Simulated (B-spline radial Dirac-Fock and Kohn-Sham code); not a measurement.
Method: Dirac-Fock ΔSCF + Breit + QED. Computed with an atomic code on a B-spline grid. Free neutral atoms.

Q: Order these X-ray lines by photon energy, lowest first.
A. Bk Lγ6
B. Hf Lγ2
C. Bi Lγ3
D. Fm Lβ3
E. Md Lγ2
F. Pb Lβ3

A: B (10833.4 eV), F (12795.8 eV), C (15709.5 eV), D (22169.4 eV), A (24235.3 eV), E (26571.0 eV).
